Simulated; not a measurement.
Starting geometry of a relaxation: Al2(mu-H)2Cl4 (intended: bonds 1 Al–Al, 4 Al–Cl, 4 Al–H), all coordinates scaled by 0.88.

```xyz
8

Al     1.1752    -0.0153    -0.0032
Al    -1.1700     0.0127     0.0053
H     -0.0059     1.0463     0.0018
Cl     1.8842    -0.0003     1.6153
Cl     1.8583    -0.0085    -1.6330
H      0.0073    -1.0416     0.0071
Cl    -1.8791     0.0042     1.6248
Cl    -1.8700     0.0025    -1.6181
```
Charge 0, spin multiplicity 1.

Level of theory: B3LYP (VWN5)/def2-TZVP, restricted.

After 6 energy evaluations the energy has fallen by 6.56 eV and the intended bonds are there. The end point (D2h): minimum.

Final geometry:
```xyz
8

Al     1.2872    -0.0032    -0.0037
Al    -1.2872     0.0032     0.0041
H      0.0028     1.1516    -0.0009
Cl     2.2716    -0.0022     1.8343
Cl     2.2574    -0.0087    -1.8493
H     -0.0028    -1.1516     0.0030
Cl    -2.2605     0.0084     1.8480
Cl    -2.2685     0.0024    -1.8356
```

Bonds are judged by distance (1.2 times the sum of covalent radii, 1.32 for bridging hydrogen, 1.5 where pieces are held stiffly; atoms across a flat four-ring of two O, N, S or halogen bridges, and doubly bridged s-block atoms, are not joined).
